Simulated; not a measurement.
Polarisability of neutral californium, [Rn] 5f10 7s2, at imaginary frequency. Method: scalar-relativistic Kohn-Sham, LDA (Slater exchange, Perdew-Wang correlation), spin-unpolarised, spherical densities, finite nucleus; Fermi nuclear charge, rms radius 5.84 fm (estimated from 0.836 A^(1/3) + 0.57 fm); computed with a radial shooting solver on a logarithmic mesh with Libxc functionals. Response by self-consistent Sternheimer equations with the Hartree and adiabatic LDA kernel, the relativistic mass of each level held fixed and spin-orbit coupling left out.

w (hartree)  alpha1(iw) (bohr^3)
0.00266                    117.6
0.0143                     116.4
0.0360                     110.7
0.0697                     95.81
0.118                      72.50
0.186                      48.67
0.280                      30.73
0.413                      19.33
0.605                      12.44
0.892                      8.116
1.35                       5.138
2.12                       2.980
3.59                       1.479
6.94                      0.5548
17.5                      0.1221

Static values: alpha1 = 117.6 bohr^3 (17.43 angstrom^3; uncoupled 217.7). C6 = 1688, triple-dipole C9 = 139300 atomic units. One-pole (London) frequency 4 C6 / (3 alpha1^2) = 0.163 hartree, against 0.153 for minus the highest occupied eigenvalue. Recommended static value: 122 bohr^3 (Schwerdtfeger and Nagle, 2023 table).

Beside tabulated values, note that spin-unpolarised runs miss the spin-polarisation part of the exchange energy of open shells.

The run behind this took 1.3 s of wall time on one thread (processor not recorded).
